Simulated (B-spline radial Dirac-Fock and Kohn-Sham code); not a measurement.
**Binding energies of Fr⁸⁺ at several levels of theory**

System: the Fr⁸⁺ ion, [Xe] 4f14 5d10 6s1.

The density-functional columns are spherical, spin-unpolarised Dirac-Kohn-Sham results without Breit or QED terms: −ε is minus the orbital energy of the initial state and ΔSCF the difference of two total energies. The reference in the last column comes from Dirac-Fock energy differences between relaxed states, corrected for Breit and QED terms. All numbers are from a radial B-spline solver, in eV; a selection of levels is shown. For the 1s level of heavy atoms much of the gap between ΔSCF and the reference is the Breit and QED part, -605.4 eV here; for other levels the error of the functional can be larger.

```csv
level,LDA −ε,LDA ΔSCF,Dirac-Fock
K,101127.6,101835.4,101237.7
L1,18568.2,18705.8,18752.3
L2,17893.1,18071.4,18012.8
L3,14987.2,15130.9,15137.4
M1,4655.5,4699.8,4765.8
M2,4345.5,4393.2,4433.5
M3,3686.2,3728.3,3774.8
M4,3178.5,3228.6,3243.3
M5,3041.0,3089.1,3108.1
N1,1201.6,1223.8,1267.1
N2,1063.9,1086.1,1119.8
N3,896.8,917.6,951.7
N4,672.8,693.6,713.9
N5,641.7,662.0,682.6
N6,348.6,369.1,369.1
N7,340.9,361.3,361.8
O2,269.2,281.7,288.7
O3,232.6,244.4,252.6
O4,158.0,168.7,167.5
O5,152.7,163.2,162.3
P1,117.0,124.0,120.4
```

For the outermost level NIST gives 120 ± 2.2 eV (theoretical); the differences from it are LDA −ε -3.03, LDA ΔSCF +4.01, Dirac-Fock +0.44 eV.

Values without a named source are computed, but for edge energies of neutral atoms, which are taken from tables.
